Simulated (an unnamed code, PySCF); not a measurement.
Energy difference R1 + R2 → P1, each structure at its B3LYP-D3(BJ)/def2-TZVP stationary point, reached from a drawn start (curvature not checked).
R1: H2O (SMILES O), charge 0, multiplicity 1.
R2, ClCuH4O2 (SMILES O.O.[Cl][Cu]) (charge 0, multiplicity 1):
```
atom    x (Å)    y (Å)    z (Å)
----  -------  -------  -------
Cl    -2.7754  -0.1618   0.8086
Cu    -1.3729   0.0767  -0.7425
O      0.4317   0.2045  -1.5292
H      0.9108   0.0980  -0.6722
H      0.6989   1.0458  -1.9170
O      0.8952  -0.1678   1.1257
H     -0.0388  -0.1280   1.3971
H      1.2507  -0.9674   1.5293
```
P1, ClCuH6O3 (SMILES O.O.O.[Cl][Cu]) (charge 0, multiplicity 1):
```xyz
11

Cl    -3.4617     0.6023     0.1717
Cu    -1.5919    -0.3055    -0.0875
O      0.2170    -0.9717    -0.2775
H      0.6478    -0.8279     0.5926
H      0.6479    -0.3901    -0.9404
O      0.8213    -0.3533     2.3195
H      0.0300     0.1502     2.5504
H      0.9202    -1.0228     3.0055
O      0.8208     0.9252    -2.1561
H      0.9194     0.7190    -3.0922
H      0.0295     1.4746    -2.0860
```

P less R. No zero-point or thermal terms; no spin–orbit coupling. One arrangement of each flexible species, with no search for the lowest. No counterpoise correction.

Cores are frozen in the correlated methods. CBS(a, b) extrapolates the correlation energy as X⁻³ and adds the Hartree–Fock energy of set b.

The values were computed with the unnamed code (Gaussian orbitals); PySCF for the D3/D4 terms. Each number belongs to the level named beside it.

PBE/def2-TZVPPD gives -10.06 kcal/mol for the reaction energy.

Question: Where do these levels fall relative to PBE: PBE-D3(BJ)/def2-TZVPPD, r2SCAN/def2-TZVPPD, B3LYP/def2-TZVPPD, wB97M-V/def2-TZVPPD, B2PLYP/def2-TZVPPD, MP2/CBS(def2-TZVPPD, def2-QZVPPD), MP2/CBS(def2-TZVPPD, def2-QZVPPD) + ΔCCSD(T)/def2-SVPD.

Answer: PBE-D3(BJ)/def2-TZVPPD -0.59; r2SCAN/def2-TZVPPD -0.07; B3LYP/def2-TZVPPD 1.00; wB97M-V/def2-TZVPPD 1.06; B2PLYP/def2-TZVPPD 0.53; MP2/CBS(def2-TZVPPD, def2-QZVPPD) -0.30; MP2/CBS(def2-TZVPPD, def2-QZVPPD) + ΔCCSD(T)/def2-SVPD 0.25 kcal/mol. 4 of 7 lie above PBE; the widest gap is to wB97M-V/def2-TZVPPD.

The unnamed code is a first-principles code.
